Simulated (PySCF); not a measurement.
## Quadrupole couplings in SMILES OB(O)[SiH2][GeH3], BGeH7O2Si

Geometry (Å), atoms numbered from 1 in this order:
```xyz
12

O    -0.930    0.204    1.632
B    -1.387    0.157    0.350
O    -2.693    0.284   -0.004
Si    0.004   -0.121   -1.111
Ge    2.184   -0.216   -0.158
H    -1.600    0.344    2.312
H    -3.309    0.421    0.727
H    -0.038    0.997   -2.110
H    -0.257   -1.391   -1.864
H     2.538    1.123    0.519
H     3.267   -0.509   -1.217
H     2.263   -1.320    0.915
```

Method: field gradients with picture change at PBE0/pcJ-1 (dyall-v2z on Ge, pcJ-1 with s functions decontracted on Si), 2c X2C, spin–orbit coupling included (SNSO), gas phase, Gaussian nuclear model, structure from PBE0-D3(BJ)/def2-SVP; PySCF 2.14 with density-fitted X2C routines.

Quadrupole moments (barn): 17O -0.02558, 11B 0.04059.

**Question.** Give Vzz, the asymmetry η and eQq/h.

**Answer.** 
| nucleus | atoms | Vzz (au) | η | eQq/h (MHz) |
| --- | --- | --- | --- | --- |
| 17O | O1/O3 | 1.417 | 0.12 | -8.52 |
| 11B | B2 | 0.308 | 0.40 | 2.94 |

**Question.** What do the heavy atoms' gradients become without picture change, and without relativity?

**Answer.** 
```
atoms  with picture change  without  non-relativistic
  Ge5               -0.078   -0.079            -0.075
```

Vzz in au. Without picture change the untransformed operator acts on decoupled orbitals, whose amplitude near the nucleus is too large.

Of two timed runs behind this (inputs of 12 atoms), the shorter needed 1.8 min of wall time and the longer 5.6 min, on one thread of Arm Neoverse N1. The hosts were shared, so the times are rough.
